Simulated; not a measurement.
Trial structure: ReO2H3, start shape: square pyramidal, H at the apex, trans H/O, H/O.

```xyz
6

Re     0.0226     0.0226    -0.0437
H      0.0226     0.0226     1.8549
H      1.8797     0.0226    -0.4384
H      0.0226     1.8797    -0.4384
O     -1.9701     0.0226    -0.4672
O      0.0226    -1.9701    -0.4672
```
Charge 0, spin multiplicity 1.

Level of theory: PBE/def2-TZVP with def2 ECPs, restricted.

After 7 energy evaluations the energy has fallen by 109.4 kcal/mol and the intended bonds are there, in a shape that is five-coordinate with largest angles of 133° and 133°. The end point (Cs): first-order saddle, 697i cm⁻¹. The lowest imaginary mode moves mainly H4, H3. The symmetry of the start probably held the run here.
Followed downhill from there, the structure relaxes by a further 54.4 kcal/mol and now the bonds are those of the previous point, in a shape that is five-coordinate with largest angles of 126° and 121° (now against before: sorted bond angles differing by up to 58°). The end point (C2v): minimum.

Final distances Re1–H2 1.657 Å, Re1–H3 1.657 Å, Re1–H4 1.681 Å, Re1–O5 1.714 Å, Re1–O6 1.714 Å; angles at Re1 61, 61, 103, 103, 103, 103, 117, 117, 121, 126°.

Spin–orbit coupling is left out, which matters for heavy atoms. Bonds are judged by distance (1.2 times the sum of covalent radii, 1.32 for bridging hydrogen, 1.5 where pieces are held stiffly; atoms across a flat four-ring of two O, N, S or halogen bridges, and doubly bridged s-block atoms, are not joined).
